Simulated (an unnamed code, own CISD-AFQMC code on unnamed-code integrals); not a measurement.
Isomers of CH4B2. Gas-phase values, no solvent. One relaxed conformer stands for each flexible species; it need not be the lowest. Strings in code marks are SMILES.

Quantity: electronic energy of isomers of CH4B2 relative to `BB=C`, in kJ/mol. Both species are computed as singlets. For `B=BC` (nearly linear HB=B–CH3) this is an excited state: like HBBH, it has a triplet ground state, with two electrons in a near-degenerate pair of π orbitals. A single determinant describes its singlet poorly, so its values are uncertain at every level here. The DFT solution of `B=BC` is unstable or spin-contaminated; the geometry comes from it. The restricted reference of `BB=C` and `B=BC` is unstable towards unrestricted orbitals. AFQMC values (own CISD-AFQMC code on the unnamed code integrals) carry a statistical error of up to ±1.42 kJ/mol (one standard error) and the bias of the phaseless constraint.

Level 1: composite: frozen-core CCSD(T) with HF/cc-pVQZ and the correlation energy extrapolated as X^-3 from cc-pVTZ and cc-pVQZ, plus phaseless AFQMC minus CCSD(T) in cc-pVDZ // B3LYP-D3(BJ)/def2-TZVP (unnamed code)
Level 2: CAM-B3LYP/cc-pVTZ // B3LYP-D3(BJ)/def2-TZVP (unnamed code)
Level 3: PBE/cc-pVTZ // B3LYP-D3(BJ)/def2-TZVP (unnamed code)
Level 4: PBE0/cc-pVTZ // B3LYP-D3(BJ)/def2-TZVP (unnamed code)

| species | level 2 | level 3 | level 4 |
|---|---|---|---|
| `B=BC` | 149.0 | 157.1 | 147.2 |

Problem. What does level 1 give for each?

Solution. 
- `B=BC`: 140.4
